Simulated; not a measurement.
The numbers below are computed, except where a source is named.
Task: All-electron atom: Fr3.25+ in [Xe] 4f14 5d10 6p(up 2.5, down 2.5) 6s(up 0.5, down 0.25) (fractional occupations, a model configuration). Code: a radial shooting solver on a logarithmic mesh with Libxc functionals. Model: scalar-relativistic Kohn-Sham, SCAN, spin-polarised, spherical densities, finite nucleus; meta-GGA in the generalised Kohn-Sham scheme; Fermi nuclear charge, rms radius 5.6951 fm. Some entries of the table are withheld. Estimate them.

| orbital | occ. | eigenvalue (eV) | <r> (bohr) |
|---|---|---|---|
| 1s up | 1 | -101457.7 | 0.01480 |
| 1s down | 1 | -101457.7 | 0.01480 |
| 2s up | 1 | -18622.07 | 0.06219 |
| 2s down | 1 | -18622.06 | 0.06219 |
| 2p up | 3 | -15748.27 | 0.05718 |
| 2p down | 3 | -15748.25 | 0.05718 |
| 3s up | 1 | -4633.785 | 0.1603 |
| 3s down | 1 | -4633.777 | 0.1603 |
| 3p up | 3 | -3819.917 | 0.1634 |
| 3p down | 3 | -3819.907 | 0.1634 |
| 3d up | 5 | -3049.386 | 0.1485 |
| 3d down | 5 | -3049.374 | 0.1485 |
| 4s up | 1 | -1154.157 | 0.3500 |
| 4s down | 1 | -1154.148 | 0.3500 |
| 4p up | 3 | -886.6365 | 0.3746 |
| 4p down | 3 | -886.6279 | 0.3746 |
| 4d up | 5 | -595.1866 | 0.3912 |
| 4d down | 5 | -595.1708 | 0.3912 |
| 4f up | 7 | -280.0474 | 0.3971 |
| 4f down | 7 | -280.0220 | 0.3971 |
| 5s down | 1 | -258.5471 | 0.7512 |
| 5s up | 1 | -258.5095 | 0.7511 |
| 5p down | 3 | (1) | (2) |
| 5p up | 3 | (3) | (4) |
| 5d up | 5 | (5) | 1.026 |
| 5d down | 5 | (6) | 1.026 |
| 6s up | 0.5 | -59.4803 | 1.699 |
| 6s down | 0.25 | -59.1448 | 1.697 |
| 6p up | 2.5 | -40.8346 | 2.032 |
| 6p down | 2.5 | -40.5285 | 2.038 |

Result: 
(1) 5p down eigenvalue (eV): -179.6558
(2) 5p down <r> (bohr): 0.8465
(3) 5p up eigenvalue (eV): -179.6160
(4) 5p up <r> (bohr): 0.8465
(5) 5d up eigenvalue (eV): -91.5130
(6) 5d down eigenvalue (eV): -91.4787

Timing: the calculation behind this took 0.46 s of wall time on one thread of Arm Neoverse N1. The host was shared with other jobs.
